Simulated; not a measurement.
C3H10BeSi: where a starting geometry ends

The starting geometry of this gas-phase singlet was optimised with GFN2-xTB.

```xyz
15

C     2.1687    0.4429   -1.0817
C    -0.7664   -0.2023   -1.3182
C    -0.3403   -1.3168   -2.2529
Be    2.2697   -0.9542   -2.1036
Si    0.4787    1.2386   -1.3698
H     2.8504   -1.7771   -2.9095
H     2.9273    1.2118   -1.2325
H     2.2227    0.2268   -0.0112
H     0.3863    1.8652   -2.6981
H     0.0905    2.2290   -0.3559
H    -0.8429   -0.5934   -0.3029
H    -1.7642    0.1367   -1.5950
H    -0.9706   -2.2014   -2.1648
H    -0.3595   -0.9830   -3.2880
H     0.6926   -1.6218   -2.0238
```

**Question.** Where would you expect an optimisation with PBE0-D3(BJ)/def2-SVP to take it?

**Answer.** It keeps its bonds, and is `[BeH][CH2][SiH2]CC`.

The energy falls by 0.35 eV over 11 steps:

```csv
step,E − E(last) (eV)
1,0.351
2,0.137
3,0.052
4,0.035
5,0.013
7,0.002
8,0.001
9,0.000
10,0.000
11,0.000
```

Final geometry (Å):

```csv
atom,x (Å),y (Å),z (Å)
C,2.2160,0.4942,-1.0693
C,-0.7935,-0.2216,-1.3010
C,-0.5298,-1.3850,-2.2513
Be,2.7355,-0.7048,-2.1143
Si,0.4920,1.1608,-1.3986
H,3.1820,-1.6528,-2.9461
H,2.9256,1.3432,-1.1149
H,2.2424,0.1215,-0.0266
H,0.4451,1.7614,-2.7743
H,0.1171,2.2426,-0.4294
H,-0.8378,-0.5774,-0.2565
H,-1.7821,0.2245,-1.5057
H,-1.3149,-2.1556,-2.1930
H,-0.4772,-1.0524,-3.3009
H,0.4224,-1.8977,-2.0259
```

Frequencies at the end are all real (lowest 61 cm⁻¹). Run with an electronic-structure code, 38 s on 2 threads of Intel(R) Xeon(R) Processor @ 2.70GHz, with other jobs on the host.
